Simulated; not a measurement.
Results of a calculation; reference values are marked as such.
Question: The table gives one normalised radial function P(r) = r R(r) of Cf2+ in [Rn] 5f10 (r in bohr). Level of theory: scalar-relativistic Kohn-Sham, r2SCAN, spin-polarised, spherical densities, finite nucleus; open shells are filled with parallel spins first (spin-orbit coupling, left out, can overturn this in heavy ions); meta-GGA in the generalised Kohn-Sham scheme; Fermi nuclear charge, rms radius 5.84 fm (estimated from 0.836 A^(1/3) + 0.57 fm) (a radial shooting solver on a logarithmic mesh with Libxc functionals).

r,P
0.001424,0.0049
0.001915,0.0078
0.002575,0.0123
0.003461,0.0193
0.004617,0.0296
0.006207,0.0451
0.008345,0.0670
0.01113,0.0951
0.01496,0.1288
0.02012,0.1602
0.02683,0.1735
0.03608,0.1457
0.04851,0.0546
0.06521,-0.0916
0.08698,-0.2176
0.1169,-0.2060
0.1572,0.0147
0.2097,0.2804
0.2819,0.2766
0.3791,-0.1141
0.5056,-0.4700
0.6797,-0.2984
0.9139,0.3404
1.229,0.8529
1.639,0.8840
2.203,0.5726
2.962,0.2390
3.951,0.0630
5.312,0.0086

Which n and l does it have? It may be an empty orbital.

Answer: n = 6, l = 1: the number of nodes gives n - l - 1 = 4, the rise at small r (about r^(l+1), flatter next to the nucleus through relativity) gives l, and the extent must fit the shell. The curve is that of 6p up; the table hardly tells the two spins apart. 6p up: eigenvalue -39.896 eV, 4 radial nodes at r = 0.0546, 0.155, 0.353, 0.789 bohr, <r> = 1.63 bohr, 90 % of the charge inside 2.36 bohr.

The calculation behind this needed 0.44 s of wall time on one thread (processor not recorded).
